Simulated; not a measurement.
Ge30+, configuration [He]. Method: scalar-relativistic Kohn-Sham, XLYP, spin-polarised, spherical densities, finite nucleus; Fermi nuclear charge, rms radius 4.0742 fm; computed with a radial shooting solver on a logarithmic mesh with Libxc functionals.

Unscreened Slater integrals over Kohn-Sham orbitals (cm^-1). They are taken over the spin-up orbitals. Empty in this configuration: 2s.

| integral | value |
|---|---|
| F0(1s,1s) | 4427400 |
| F0(1s,2s) | 1426500 |
| G0(1s,2s) | 142370 |
| F0(2s,2s) | 1020500 |

Cost: the calculation behind this took 0.07 s of wall time on one thread (processor not recorded).
